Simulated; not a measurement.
Consider the ligand exchange at a Ge–O bond: `C[O][GeH]([OH])[OH]` + H–F → `C[O][GeH]([OH])[F]` + H₂O.

Computed with an electronic-structure code on PBE0-D4/def2-TZVP structures; ΔE is electronic, products minus reactants. CBS: MP2 limit from def2 TZ/QZ plus the TZ coupled-cluster correction, frozen cores. This one scheme is used for every species. DFT in def2-TZVPP. B3LYP here is the variant with VWN-RPA as its local correlation; programs differ in this. For Ge outer-core shells are correlated without core-valence functions, which leaves a few kJ/mol of doubt a bond. Scalar relativity is left out up to krypton. One conformer a species, not always the lowest.

`C[O][GeH]([OH])[OH]`:

```xyz
11

C     0.035   -0.616    1.666
O     0.535    0.260    0.679
Ge    0.138   -0.004   -1.025
O     0.977    1.318   -1.830
O    -1.593    0.140   -1.322
H     0.425   -0.290    2.632
H    -1.059   -0.598    1.709
H     0.359   -1.651    1.500
H     0.533   -1.399   -1.512
H     1.544    1.786   -1.211
H    -1.894    1.052   -1.287
```

H–F:

Cartesian coordinates in Å:
```
F 0.049 -0.304 0.342
H -0.049 0.304 -0.342
```

`C[O][GeH]([OH])[F]`:

Z-matrix (Å, degrees):
```
C
O 1 1.416
H 1 1.095 2 111.7
H 1 1.095 2 111.3 3 122.1
H 1 1.091 2 107.5 3 -119.1
Ge 2 1.746 1 120.6 3 -51.8
F 6 1.738 2 109.0 1 -65.2
O 6 1.758 2 110.5 1 48.8
H 6 1.520 2 108.4 1 174.9
H 8 0.961 6 112.0 2 -118.6
```

H₂O:

Cartesian coordinates in Å:
```
O -0.060 0.355 0.147
H 0.307 0.133 -0.711
H -0.247 -0.488 0.564
```

Question: Is it downhill or uphill in electronic energy at CCSD(T)/CBS, and by how much? (Estimate.)

Answer: Computed: Downhill: ΔE = -7.3 kcal/mol.

Question: What do these levels give: r2SCAN-D4, B3LYP-D4, ωB97X-V, B2PLYP, r2SCAN, MP2/def2-TZVPP, SCS-MP2/def2-TZVPP, HF/def2-QZVPP, MP2/def2-QZVPP, HF/CBS(def2), MP2/CBS(def2), CCSD/CBS(def2)? (An estimate is asked.)

Answer: The calculation gave: r2SCAN-D4 -8.6, B3LYP-D4 -8.5, ωB97X-V -8.6, B2PLYP -8.4, r2SCAN -8.7, MP2/def2-TZVPP -6.7, SCS-MP2/def2-TZVPP -7.4, HF/def2-QZVPP -9.9, MP2/def2-QZVPP -6.9, HF/CBS(def2) -10.0, MP2/CBS(def2) -6.9, CCSD/CBS(def2) -7.6 kcal/mol.

Largest T1 diagnostic among the species: 0.012.

In def2-TZVPP, CCSD(T) changes the Hartree–Fock value by +2.4 kcal/mol (the triples alone add +0.3 kcal/mol) and MP2 changes it by +2.8 kcal/mol.

Wall times of runs on species here (2 to 11 atoms): CCSD(T)/def2-QZVPP single point (2 runs), 0.75 to 1.4 s each on 2 threads; PBE0-D4/def2-TZVPP single point (4 runs), 0.15 to 4 s each on 2 to 4 threads; B3LYP-D4/def2-TZVPP single point (4 runs), 0.25 to 6.5 s each on 2 to 4 threads; CCSD(T)/def2-TZVPP single point (4 runs), 0.25 s to 6.3 min each on 2 to 4 threads, plus one NVIDIA H100 GPU for one of the runs; wB97X-V/def2-TZVPP single point (4 runs), 0.4 to 9.5 s each on 2 to 4 threads; PBE0-D4/def2-TZVP relaxation (4 runs), 0.76 to 46 s each on 2 to 4 threads, plus one NVIDIA H100 GPU for one of the runs. They ran on AMD EPYC 7R13 or Arm Neoverse V1 (where recorded). Some hosts and some GPUs were shared with other jobs. The program was a development build.
